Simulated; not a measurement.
**Molecular dynamics of ClGe3H9**

input.yaml

```yaml
crystal:
  periodic: [false, false, false]
  atoms:
    - { symbol: Ge, position_ang: [0.121161, -0.259656, -0.198623] }
    - { symbol: H, position_ang: [-0.121872, 0.095037, 1.677177] }
    - { symbol: Ge, position_ang: [2.450745, 0.068463, -0.858113] }
    - { symbol: H, position_ang: [2.980471, -1.265913, -1.425553] }
    - { symbol: H, position_ang: [2.533443, 1.192092, -1.934138] }
    - { symbol: H, position_ang: [3.239668, 0.503284, 0.397928] }
    - { symbol: H, position_ang: [-0.67187, 1.110678, -0.175023] }
    - { symbol: Ge, position_ang: [-1.337945, -2.100202, -0.869229] }
    - { symbol: H, position_ang: [-2.088816, -2.592224, 0.388117] }
    - { symbol: H, position_ang: [-2.36712, -1.595744, -1.923378] }
    - { symbol: H, position_ang: [-0.449392, -3.211205, -1.468603] }
    - { symbol: Cl, position_ang: [1.248852, -2.227249, 1.322424] }
    - { symbol: H, position_ang: [0.317972, -0.655359, 1.760217] }
basis:
  gaussian: { orbitals: def2-SVP }
hamiltonian:
  xc: pbe
md:
  timestep: 0.5
  n_steps: 200
  ensemble: nve
  temperature: 100.0
  initial_velocities: maxwell_boltzmann
  seed: 4329
```

Run as:

```bash
$ dft run input.yaml --threads 4 --pin off --max-ram 5120MiB --backend cpu --events-out ev --progress --plain --runs-dir out
```

It starts at the highest image of a converged band. Of that band: Neighbouring images differ by up to 1.3 eV, so the band resolves the path poorly. A vibrational analysis at the climbing image gives one clearly imaginary mode, 769i cm⁻¹: a first-order saddle point.

Output, in part (one step line in 4, the closing report, with atoms numbered from 0):

```
md step     0: t =     0.00 fs  T =   100.0 K  F+E_penalty+E_count = -182166.07452089 eV  E_kin = 0.142186 eV  conserved = -182165.93233489 eV  (25 SCF iters)
md step     4: t =     2.00 fs  T =    90.7 K  F+E_penalty+E_count = -182166.06116272 eV  E_kin = 0.128929 eV  conserved = -182165.93223339 eV  (29 SCF iters)
md step     8: t =     4.00 fs  T =    78.3 K  F+E_penalty+E_count = -182166.04350708 eV  E_kin = 0.111370 eV  conserved = -182165.93213736 eV  (29 SCF iters)
md step    12: t =     6.00 fs  T =    78.0 K  F+E_penalty+E_count = -182166.04313853 eV  E_kin = 0.110952 eV  conserved = -182165.93218658 eV  (29 SCF iters)
md step    16: t =     8.00 fs  T =    84.3 K  F+E_penalty+E_count = -182166.05201775 eV  E_kin = 0.119818 eV  conserved = -182165.93220019 eV  (29 SCF iters)
md step    20: t =    10.00 fs  T =    96.6 K  F+E_penalty+E_count = -182166.06944956 eV  E_kin = 0.137398 eV  conserved = -182165.93205138 eV  (29 SCF iters)
md step    24: t =    12.00 fs  T =   139.9 K  F+E_penalty+E_count = -182166.13076841 eV  E_kin = 0.198872 eV  conserved = -182165.93189643 eV  (29 SCF iters)
md step    28: t =    14.00 fs  T =   237.7 K  F+E_penalty+E_count = -182166.27019932 eV  E_kin = 0.338018 eV  conserved = -182165.93218107 eV  (27 SCF iters)
md step    32: t =    16.00 fs  T =   341.3 K  F+E_penalty+E_count = -182166.41884565 eV  E_kin = 0.485233 eV  conserved = -182165.93361301 eV  (26 SCF iters)
md step    36: t =    18.00 fs  T =   291.1 K  F+E_penalty+E_count = -182166.34699608 eV  E_kin = 0.413957 eV  conserved = -182165.93303915 eV  (27 SCF iters)
md step    40: t =    20.00 fs  T =   269.8 K  F+E_penalty+E_count = -182166.31522978 eV  E_kin = 0.383569 eV  conserved = -182165.93166117 eV  (27 SCF iters)
md step    44: t =    22.00 fs  T =   439.8 K  F+E_penalty+E_count = -182166.55907524 eV  E_kin = 0.625328 eV  conserved = -182165.93374679 eV  (27 SCF iters)
md step    48: t =    24.00 fs  T =   505.9 K  F+E_penalty+E_count = -182166.65257661 eV  E_kin = 0.719279 eV  conserved = -182165.93329742 eV  (28 SCF iters)
md step    52: t =    26.00 fs  T =   476.1 K  F+E_penalty+E_count = -182166.60939844 eV  E_kin = 0.676917 eV  conserved = -182165.93248111 eV  (28 SCF iters)
md step    56: t =    28.00 fs  T =   468.2 K  F+E_penalty+E_count = -182166.59782237 eV  E_kin = 0.665699 eV  conserved = -182165.93212339 eV  (27 SCF iters)
md step    60: t =    30.00 fs  T =   520.7 K  F+E_penalty+E_count = -182166.67376091 eV  E_kin = 0.740347 eV  conserved = -182165.93341440 eV  (28 SCF iters)
md step    64: t =    32.00 fs  T =   499.2 K  F+E_penalty+E_count = -182166.64191887 eV  E_kin = 0.709778 eV  conserved = -182165.93214068 eV  (25 SCF iters)
md step    68: t =    34.00 fs  T =   607.6 K  F+E_penalty+E_count = -182166.79726776 eV  E_kin = 0.863945 eV  conserved = -182165.93332251 eV  (25 SCF iters)
md step    72: t =    36.00 fs  T =   679.1 K  F+E_penalty+E_count = -182166.90075658 eV  E_kin = 0.965636 eV  conserved = -182165.93512017 eV  (24 SCF iters)
md step    76: t =    38.00 fs  T =   490.6 K  F+E_penalty+E_count = -182166.62855439 eV  E_kin = 0.697586 eV  conserved = -182165.93096823 eV  (25 SCF iters)
md step    80: t =    40.00 fs  T =   577.3 K  F+E_penalty+E_count = -182166.75320415 eV  E_kin = 0.820807 eV  conserved = -182165.93239702 eV  (25 SCF iters)
md step    84: t =    42.00 fs  T =   767.3 K  F+E_penalty+E_count = -182167.02637815 eV  E_kin = 1.090942 eV  conserved = -182165.93543629 eV  (24 SCF iters)
md step    88: t =    44.00 fs  T =   634.5 K  F+E_penalty+E_count = -182166.83427400 eV  E_kin = 0.902179 eV  conserved = -182165.93209501 eV  (24 SCF iters)
md step    92: t =    46.00 fs  T =   602.2 K  F+E_penalty+E_count = -182166.78899121 eV  E_kin = 0.856259 eV  conserved = -182165.93273233 eV  (25 SCF iters)
md step    96: t =    48.00 fs  T =   660.7 K  F+E_penalty+E_count = -182166.87277731 eV  E_kin = 0.939472 eV  conserved = -182165.93330572 eV  (25 SCF iters)
md step   100: t =    50.00 fs  T =   659.6 K  F+E_penalty+E_count = -182166.86994282 eV  E_kin = 0.937909 eV  conserved = -182165.93203362 eV  (24 SCF iters)
md step   104: t =    52.00 fs  T =   751.7 K  F+E_penalty+E_count = -182167.00234229 eV  E_kin = 1.068863 eV  conserved = -182165.93347934 eV  (24 SCF iters)
md step   108: t =    54.00 fs  T =   748.9 K  F+E_penalty+E_count = -182166.99940992 eV  E_kin = 1.064865 eV  conserved = -182165.93454518 eV  (24 SCF iters)
md step   112: t =    56.00 fs  T =   620.5 K  F+E_penalty+E_count = -182166.81284568 eV  E_kin = 0.882319 eV  conserved = -182165.93052685 eV  (24 SCF iters)
md step   116: t =    58.00 fs  T =   818.2 K  F+E_penalty+E_count = -182167.09841372 eV  E_kin = 1.163329 eV  conserved = -182165.93508436 eV  (24 SCF iters)
md step   120: t =    60.00 fs  T =   840.7 K  F+E_penalty+E_count = -182167.12926980 eV  E_kin = 1.195292 eV  conserved = -182165.93397804 eV  (24 SCF iters)
md step   124: t =    62.00 fs  T =   677.2 K  F+E_penalty+E_count = -182166.89437747 eV  E_kin = 0.962858 eV  conserved = -182165.93151915 eV  (25 SCF iters)
md step   128: t =    64.00 fs  T =   694.7 K  F+E_penalty+E_count = -182166.91990625 eV  E_kin = 0.987815 eV  conserved = -182165.93209171 eV  (25 SCF iters)
md step   132: t =    66.00 fs  T =   807.5 K  F+E_penalty+E_count = -182167.08237082 eV  E_kin = 1.148117 eV  conserved = -182165.93425383 eV  (24 SCF iters)
md step   136: t =    68.00 fs  T =   804.3 K  F+E_penalty+E_count = -182167.07529904 eV  E_kin = 1.143644 eV  conserved = -182165.93165486 eV  (24 SCF iters)
md step   140: t =    70.00 fs  T =   901.3 K  F+E_penalty+E_count = -182167.21703522 eV  E_kin = 1.281473 eV  conserved = -182165.93556247 eV  (24 SCF iters)
md step   144: t =    72.00 fs  T =   763.3 K  F+E_penalty+E_count = -182167.01728794 eV  E_kin = 1.085269 eV  conserved = -182165.93201853 eV  (24 SCF iters)
md step   148: t =    74.00 fs  T =   735.1 K  F+E_penalty+E_count = -182166.97717892 eV  E_kin = 1.045177 eV  conserved = -182165.93200192 eV  (24 SCF iters)
md step   152: t =    76.00 fs  T =   873.6 K  F+E_penalty+E_count = -182167.17619162 eV  E_kin = 1.242166 eV  conserved = -182165.93402565 eV  (24 SCF iters)
md step   156: t =    78.00 fs  T =   830.8 K  F+E_penalty+E_count = -182167.11572981 eV  E_kin = 1.181275 eV  conserved = -182165.93445455 eV  (25 SCF iters)
md step   160: t =    80.00 fs  T =   651.6 K  F+E_penalty+E_count = -182166.85696678 eV  E_kin = 0.926469 eV  conserved = -182165.93049772 eV  (25 SCF iters)
md step   164: t =    82.00 fs  T =   753.3 K  F+E_penalty+E_count = -182167.00510048 eV  E_kin = 1.071025 eV  conserved = -182165.93407559 eV  (25 SCF iters)
md step   168: t =    84.00 fs  T =   774.9 K  F+E_penalty+E_count = -182167.03467485 eV  E_kin = 1.101843 eV  conserved = -182165.93283154 eV  (25 SCF iters)
md step   172: t =    86.00 fs  T =   761.5 K  F+E_penalty+E_count = -182167.01573877 eV  E_kin = 1.082694 eV  conserved = -182165.93304515 eV  (25 SCF iters)
md step   176: t =    88.00 fs  T =   734.3 K  F+E_penalty+E_count = -182166.97732199 eV  E_kin = 1.044104 eV  conserved = -182165.93321775 eV  (25 SCF iters)
md step   180: t =    90.00 fs  T =   686.3 K  F+E_penalty+E_count = -182166.90898704 eV  E_kin = 0.975783 eV  conserved = -182165.93320435 eV  (25 SCF iters)
md step   184: t =    92.00 fs  T =   721.3 K  F+E_penalty+E_count = -182166.95824333 eV  E_kin = 1.025657 eV  conserved = -182165.93258634 eV  (25 SCF iters)
md step   188: t =    94.00 fs  T =   802.3 K  F+E_penalty+E_count = -182167.07573498 eV  E_kin = 1.140778 eV  conserved = -182165.93495737 eV  (26 SCF iters)
md step   192: t =    96.00 fs  T =   632.0 K  F+E_penalty+E_count = -182166.83056792 eV  E_kin = 0.898571 eV  conserved = -182165.93199675 eV  (25 SCF iters)
md step   196: t =    98.00 fs  T =   561.2 K  F+E_penalty+E_count = -182166.72927656 eV  E_kin = 0.797968 eV  conserved = -182165.93130897 eV  (26 SCF iters)
md step   200: t =   100.00 fs  T =   706.1 K  F+E_penalty+E_count = -182166.93759485 eV  E_kin = 1.004034 eV  conserved = -182165.93356119 eV  (26 SCF iters)
Total energy: -182166.93764428 eV, -6694.5114812421 hartree
Atom 0 at    -0.093579     0.183473    -0.494429 Å, force     0.011343    -0.074246     1.677110 eV/Å
Atom 1 at    -0.242498     0.330119     1.206202 Å, force     0.256103    -0.192617    -1.574959 eV/Å
Atom 2 at     2.365455     0.060998    -0.921827 Å, force    -0.516491    -0.213553    -0.170980 eV/Å
Atom 3 at     2.696437    -1.308542    -1.624997 Å, force    -0.037129     0.359597     0.097945 eV/Å
Atom 4 at     2.955523     1.258327    -1.723216 Å, force    -0.060893    -0.108395     0.003529 eV/Å
Atom 5 at     2.963009     0.045615     0.490211 Å, force     0.276481    -0.003001     0.218670 eV/Å
Atom 6 at    -0.788348     1.518175    -0.911336 Å, force     0.001919    -0.195718    -0.309474 eV/Å
Atom 7 at    -1.180896    -2.050756    -0.837362 Å, force     0.428573     0.619073    -0.363709 eV/Å
Atom 8 at    -1.715192    -2.275711     0.563891 Å, force    -0.240122    -0.365510     0.474843 eV/Å
Atom 9 at    -2.342193    -2.165786    -1.853343 Å, force    -0.013659     0.098186    -0.084683 eV/Å
Atom 10 at    -0.071042    -3.070803    -1.226430 Å, force    -0.104951     0.039282     0.086389 eV/Å
Atom 11 at     1.499667    -3.164979     1.969642 Å, force    -0.056277     0.316192     0.859916 eV/Å
Atom 12 at     1.398283    -2.725975     3.222463 Å, force     0.055102    -0.279289    -0.914597 eV/Å
Dipole moment:     0.011845    -0.020198     0.195878 e Å
```

The run went to its last step. The conserved energy stayed within 0.27 meV per atom of its start (net change -0.094 meV per atom), so the integration is sound. The kinetic energy rose, since the run started high on the potential surface and went downhill. It ends in pieces (ClH + Ge3H8), so much of that is their flight and rotation, not heat. A run of 0.1 ps of so small a system gives no equilibrium averages. The orbitals stay closed-shell, which can raise the energy where a bond breaks towards radicals; this wasn't checked here.

Between its relaxed ends the band would form Ge1–Cl12, H2–H13 and break Ge1–H2, Cl12–H13. These pairs go: Ge1–Cl12 2.73 → 4.45 Å, H2–H13 0.87 → 4.01 Å, Ge1–H2 1.92 → 1.71 Å, Cl12–H13 1.88 → 1.33 Å. In the last frame they stand as before the step (other bonds may differ from the relaxed reactants and products). It ends as ClH + Ge3H8. Pairs count as bonded within 1.25 times the sum of covalent radii (0.12 Å more for H–H).

Last frame:

```xyz
13
Properties=species:S:1:pos:R:3
Ge -0.094 0.183 -0.494
H -0.242 0.330 1.206
Ge 2.365 0.061 -0.922
H 2.696 -1.308 -1.625
H 2.955 1.258 -1.723
H 2.963 0.046 0.490
H -0.788 1.518 -0.911
Ge -1.181 -2.051 -0.837
H -1.715 -2.276 0.564
H -2.342 -2.166 -1.853
H -0.071 -3.071 -1.226
Cl 1.500 -3.165 1.970
H 1.398 -2.726 3.223
```

Time of the run: 6.9 min on 4 threads of Arm Neoverse V2, on a shared host, peak memory 0.28 GiB.
